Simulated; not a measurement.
CH3GeNSi, SMILES `N#[C][Ge][SiH3]` (charge 0, multiplicity 3).

Z-matrix (Å, degrees):
```
Si
H 1 1.4811
H 1 1.4839 2 111.13
H 1 1.4840 2 111.09 3 123.96
Ge 1 2.3849 2 104.98 4 117.84
C 5 1.9008 1 117.22 2 179.72
N 6 1.1585 1 147.30 2 179.56
```
Charge 0, spin multiplicity 3.

Give the CASSCF energy and the corrected energy for frozen-core SC-NEVPT2@CASSCF(2e,2o)/cc-pVTZ // PBE0-D3(BJ)/def2-TZVP.


A triplet with two electrons in two orbitals is a single configuration, so both natural occupations are 1 by construction and the CASSCF energy equals the ROHF energy, -2458.3956 Ha. The corrected energy is -2459.0049 Ha.
